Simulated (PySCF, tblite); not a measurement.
Isomers of C5H10ClO (doublet state), one GFN2-xTB conformer each. Single-point energies are computed at B3LYP/pcH-1 (PySCF, gas phase, no added dispersion term), electronic only. GFN2-xTB treats the open shell by occupation alone, and not every SCF solution was tested for stability.

| SMILES | GFN2-xTB relative energy (kJ/mol) |
| --- | --- |
| CC[C](CO)CCl | 0.0 |
| C[CH][C@@H](Cl)COC | 30.0 |

Conformers: `[CH3:1][CH2:2][C:3]([CH2:4][OH:5])[CH2:6][Cl:7]` (doublet state) with C1–C2–C3–C4 -89°, C2–C3–C4–O5 164°, C3–C4–O5–H -50°, C2–C3–C6–Cl7 -93°; `[CH3:1][CH:2][C@@H:3]([Cl:4])[CH2:5][O:6][CH3:7]` (doublet state) with C1–C2–C3–Cl4 84°, C2–C3–C5–O6 70°, C3–C5–O6–C7 179°.

Task: What does B3LYP/pcH-1 give for the same structures?

Result: 
```
            SMILES  B3LYP/pcH-1 E (Eh)  B3LYP/pcH-1 (kJ/mol)  GFN2-xTB (kJ/mol)  point group
      CC[C](CO)CCl          -731.95363                   0.0                0.0           C1
C[CH][C@@H](Cl)COC          -731.93824                  40.4               30.0           C1
```

Both levels put the same isomer lowest. As drawn, the lower has an O–H bond, which the higher lacks.

Task: What happens when harmonic zero-point energies from GFN2-xTB frequencies are added?

Result: 
| SMILES | ZPE (kJ/mol) | electronic (kJ/mol) | with ZPE (kJ/mol) |
| --- | --- | --- | --- |
| CC[C](CO)CCl | 364.6 | 0.0 | 0.0 |
| C[CH][C@@H](Cl)COC | 360.3 | 40.4 | 36.0 |

The zero-point energies span 4.3 kJ/mol. The order is unchanged.

Wall-clock times with 17 atoms in the input: PySCF (2 runs), 78 s to 2 min each. They ran on one thread of Arm Neoverse V2 or Intel Xeon Platinum 8259CL. Each time covers all that its run computed. The hosts were shared, so the times are rough.
